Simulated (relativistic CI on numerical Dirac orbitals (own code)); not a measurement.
**Electric-dipole lines of Ac²⁸⁺**

Computed by Dirac-Coulomb-Breit CI, orbitals from a KLI potential per configuration, QED by a radiative potential, unscaled Slater integrals (own radial code, finite nucleus).

CI space (outside the closed core [Kr] 4d10): 4f14.5s, 4f14.5p, 4f13.5s2, 4f14.5d, 4f12.5s.5p2, 4f13.5s.5p, 4f14.5f, 4f13.5p2, 4f12.5s2.5p, 4f14.5g, 4f12.5s.5d2, 4f13.5p.5d, 4f12.5s2.5d, 4f13.5s.5d, 4f14.6s, 4f12.5s.5p.5d. Levels of other configurations are missing.

| λ vac (Å) | Lower | Upper | A (s⁻¹) | E lower (cm⁻¹) | E upper (cm⁻¹) |
| --- | --- | --- | --- | --- | --- |
| 76.364 | 4f13.5s.5p 4D_7/2 [6] | 4f13.5s.5d 4F°_7/2 [76] | 4.45e+11 | 1357590 | 2667103 |
| 76.845 | 4f13.5s.5p 4D_7/2 [6] | 4f13.5s.5d 2H°_9/2 [75] | 3.32e+11 | 1357590 | 2658915 |
| 77.288 | 4f13.5s.5p 2G_7/2 [7] | 4f13.5s.5d 2G°_7/2 [81] | 3.93e+11 | 1392762 | 2686621 |
| 77.295 | 4f13.5s.5p 4G_5/2 [10] | 4f13.5s.5d 4H°_7/2 [82] | 5.03e+11 | 1432807 | 2726548 |
| 77.484 | 4f13.5s.5p 2G_7/2 [7] | 4f13.5s.5d 4F°_9/2 [80] | 3.18e+11 | 1392762 | 2683350 |
| 77.632 | 4f13.5s.5p 4G_9/2 [8] | 4f13.5s.5d 4F°_9/2 [80] | 3.36e+11 | 1395218 | 2683350 |
| 77.791 | 4f13.5s.5p 4D_7/2 [6] | 4f13.5s.5d 4P°_5/2 [74] | 4.45e+11 | 1357590 | 2643086 |
| 77.990 | 4f13.5s.5p 2D_5/2 [9] | 4f13.5s.5d 4F°_5/2 [79] | 5.33e+11 | 1399369 | 2681588 |
| 78.470 | 4f13.5s.5p 2G_7/2 [12] | 4f13.5s.5d 2H°_9/2 [88] | 6.43e+11 | 1470361 | 2744729 |
| 78.495 | 4f13.5s.5p 4G_9/2 [8] | 4f13.5s.5d 4H°_11/2 [78] | 6.98e+11 | 1395218 | 2669185 |
| 78.979 | 4f13.5s.5p 2G_7/2 [7] | 4f13.5s.5d 2H°_9/2 [75] | 2.50e+11 | 1392762 | 2658915 |
| 79.933 | 4f14.5p 2P°_1/2 [2] | 4f14.5d 2D_3/2 [14] | 6.05e+11 | 501963 | 1753015 |
| 96.462 | 4f14.5d 2D_3/2 [14] | 4f14.5f 2F°_5/2 [102] | 5.06e+11 | 1753015 | 2789694 |
| 98.357 | 4f13.5s2 2F°_7/2 [3] | 4f13.5s.5p 2F_7/2 [29] | 4.31e+11 | 918120 | 1934822 |
| 98.390 | 4f13.5s2 2F°_5/2 [5] | 4f13.5s.5p 2F_5/2 [32] | 4.38e+11 | 991169 | 2007534 |
| 99.277 | 4f13.5s.5p 4D_7/2 [6] | 4f13.5p2 4F°_9/2 [38] | 2.09e+11 | 1357590 | 2364875 |
| 99.525 | 4f13.5s2 2F°_7/2 [3] | 4f13.5s.5p 2D_5/2 [27] | 2.51e+11 | 918120 | 1922897 |
| 99.714 | 4f13.5s2 2F°_7/2 [3] | 4f13.5s.5p 2G_9/2 [26] | 3.60e+11 | 918120 | 1920993 |
| 99.735 | 4f13.5s2 2F°_5/2 [5] | 4f13.5s.5p 2G_7/2 [31] | 4.11e+11 | 991169 | 1993831 |
| 100.27 | 4f13.5s2 2F°_5/2 [5] | 4f13.5s.5p 2D_3/2 [30] | 4.09e+11 | 991169 | 1988428 |
| 100.54 | 4f13.5s.5p 2F_7/2 [29] | 4f13.5p2 2F°_7/2 [154] | 4.94e+11 | 1934822 | 2929439 |
| 102.07 | 4f13.5s.5p 4G_9/2 [8] | 4f13.5p2 2H°_11/2 [41] | 1.60e+11 | 1395218 | 2374915 |
| 102.86 | 4f13.5s.5p 2G_7/2 [31] | 4f13.5p2 2H°_9/2 [168] | 5.45e+11 | 1993831 | 2965984 |
| 103.02 | 4f14.5d 2D_5/2 [17] | 4f14.5f 2F°_7/2 [104] | 3.40e+11 | 1837891 | 2808606 |
| 103.22 | 4f14.5s 2S_1/2 [1] | 4f14.5p 2P°_3/2 [4] | 2.70e+11 | 0 | 968835 |
| 103.32 | 4f13.5s.5p 2G_9/2 [26] | 4f13.5p2 4G°_11/2 [129] | 4.90e+11 | 1920993 | 2888846 |
| 109.55 | 4f13.5s.5p 2G_9/2 [23] | 4f13.5s.5d 2H°_11/2 [106] | 2.58e+11 | 1906762 | 2819628 |
| 109.77 | 4f13.5s.5p 4G_11/2 [15] | 4f13.5s.5d 4H°_13/2 [84] | 3.08e+11 | 1825003 | 2735985 |
| 109.77 | 4f13.5s.5p 4F_9/2 [20] | 4f13.5s.5d 4G°_11/2 [93] | 2.68e+11 | 1847401 | 2758373 |
| 115.07 | 4f14.5p 2P°_3/2 [4] | 4f14.5d 2D_5/2 [17] | 1.85e+11 | 968835 | 1837891 |

Terms are leading LS components. Brackets give the number of a level in order of energy, since labels repeat. The list gives strong lines, with weight on those to low levels, without lines whose two gauges differ by over a factor of 2.5, among the lowest 200 of 2847 levels, so that lines to higher ones, which can be the strongest, are missing. Levels whose partners in the same complex of configurations lie outside the list can be far off, and so can their lines. Rates are taken at the computed energies, electric ones in the length gauge.

At this charge energies of transitions that change n are usually good to better than 1 %, and those within a shell (Δn = 0) to a few per cent.

LS names give the leading component of a level, which can be under half, so a name can repeat, a term be missing and a line seem to break the LS rules.

Run time: the calculation behind this needed 2 s (wall time) on one thread (processor not recorded).
